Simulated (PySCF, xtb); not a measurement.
acetate (C2H3O2), SMILES O=C([O-])C, charge -1.

The structure is a stationary point at PBE0-D3(BJ)/def2-SVPD.

Method: IEF-PCM-PBE0/def2-SVPD (PySCF 2.14.0).

The values are the electrostatic part of the solvation free energy, E(continuum) − E(gas) at the gas-phase geometry, in a cavity of scaled van der Waals radii (PySCF's table); cavitation and dispersion terms are not included. In vacuum the orbital gap is 6.09 eV.

| solvent | ε | ΔG(elec) (kcal/mol) | gap (eV) |
|---|---|---|---|
| water | 78.36 | -67.6 | 7.65 |
| ethylethanoate | 5.99 | -56.2 | 7.41 |
| ethanol | 24.85 | -65.5 | 7.61 |

For comparison, GFN2-xTB/ALPB(water) (xtb, at the GFN2-xTB geometry, all terms of that model) gives -66.7 kcal/mol.
